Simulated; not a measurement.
CH₆F₂N₂Si, SMILES `NC(F)(F)N[SiH3]` at its PBE0-D4/def2-TZVP geometry, where that method's forces vanish. The species carries charge 0 and has multiplicity 1.

```xyz
12

N     0.9178   -0.2501    1.1643
C     0.5318   -0.9697    0.0171
F    -0.2439   -2.0181    0.4444
F     1.5803   -1.5939   -0.6233
N    -0.1195   -0.1363   -0.8865
Si   -1.1011    1.2034   -0.3705
H     1.6679    0.3939    0.9542
H     1.1820   -0.8735    1.9143
H    -0.2440   -0.5448   -1.7991
H    -1.8197    1.6159   -1.6040
H    -0.2730    2.3383    0.1072
H    -2.0786    0.8350    0.6821
```

Question: What forces (eV/Å) does r2SCAN-D4/def2-TZVPP give on these atoms in the Gaussian-basis code of the program? (An estimate is asked.)

Answer: The calculation gave: 
```
N1  -0.019  0.106  0.173
C2  -0.030  0.296  0.036
F3  -0.230 -0.315  0.140
F4   0.318 -0.209 -0.212
N5  -0.072  0.132 -0.110
Si6 -0.034  0.042 -0.013
H7   0.028  0.007 -0.001
H8   0.030 -0.019  0.006
H9   0.003 -0.027 -0.031
H10  0.012 -0.003  0.032
H11 -0.023 -0.020 -0.005
H12  0.018  0.010 -0.015
```

Wall times of runs on this molecule (12 atoms): PBE0-D4/def2-TZVPP single point, 9.6 s; r2SCAN-D4/def2-TZVPP single point, 12 s; PBE0-D4/def2-TZVP relaxation, 92 s. They ran on 4 threads of Intel Xeon at 2.5 GHz. The hosts were shared with other jobs. The program was a development build.
